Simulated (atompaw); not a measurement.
Reading a pseudo-wave (Bk (Z = 97))

Columns: radius, all-electron u(r) and pseudo u(r) of the 6d shell (level -0.87 eV) of berkelium in the configuration [Xe] 4f14 5d10 5f9 6s2 6p6 6d1 7s1 7p0; PBEsol, scalar-relativistic, PAW (atompaw) scheme, atompaw 4.2.0.5.

```tsv
r (bohr)	all-electron	pseudo
0.115	-0.0584	0.0002
0.231	0.1262	0.0020
0.346	0.0484	0.0065
0.462	-0.1092	0.0152
0.577	-0.1938	0.0287
0.692	-0.1898	0.0477
0.808	-0.1260	0.0726
0.923	-0.0354	0.1027
1.038	0.0611	0.1377
1.154	0.1526	0.1770
1.269	0.2322	0.2186
1.385	0.2998	0.2618
1.500	0.3544	0.3045
1.615	0.3978	0.3453
1.731	0.4318	0.3832
1.846	0.4574	0.4165
1.962	0.4762	0.4447
2.077	0.4893	0.4670
2.192	0.4978	0.4835
2.308	0.5027	0.4945
2.423	0.5046	0.5005
2.538	0.5041	0.5025
2.654	0.5018	0.5013
2.769	0.4981	0.4980
2.885	0.4932	0.4932
3.000	0.4875	0.4875
```

(1) How many radial nodes do the two functions have?

(2) Is the pseudo-wave norm-conserving?

Results:

(1) The all-electron 6d function has n − l − 1 = 3; the pseudo-wave has 0, since the states of the same l below it are removed with the core.

(2) No, it belongs to a PAW set: the norm inside the radius is not constrained, and the difference is carried by the augmentation charge.

Run time: the atompaw run behind this took 49 s of wall time on one thread (processor not recorded).
